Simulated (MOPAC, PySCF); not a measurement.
CHBr3, SMILES `BrC(Br)Br`, neutral singlet in the gas phase. 

Z-matrix (Å, degrees):
```
C
H 1 1.0821
Br 1 1.9145 2 107.54
Br 1 1.9145 2 107.53 3 119.99
Br 1 1.9145 2 107.54 4 120.01
```
Charge 0, spin multiplicity 1.

All levels are single points at this geometry (ωB97X-D3(BJ)/def2-TZVP); Pople sets use spherical d functions. Orbital energies aren't observables, and empty levels follow the basis.

BP86/6-31G* in PySCF gives HOMO (eV) = -6.86.

### Question
Estimate the HOMO (eV) from each of these levels: PBE-D3(BJ)/def2-TZVP in PySCF; ωB97X-D3(BJ)/def2-TZVP in PySCF; M06-2X/6-31G* in PySCF; SVWN5/6-31G* in PySCF; PM6 in MOPAC.

### Answer

```tsv
level	HOMO (eV)
PBE-D3(BJ)/def2-TZVP in PySCF	-6.80
ωB97X-D3(BJ)/def2-TZVP in PySCF	-10.50
M06-2X/6-31G* in PySCF	-9.35
SVWN5/6-31G* in PySCF	-6.89
PM6 in MOPAC	-10.74
```
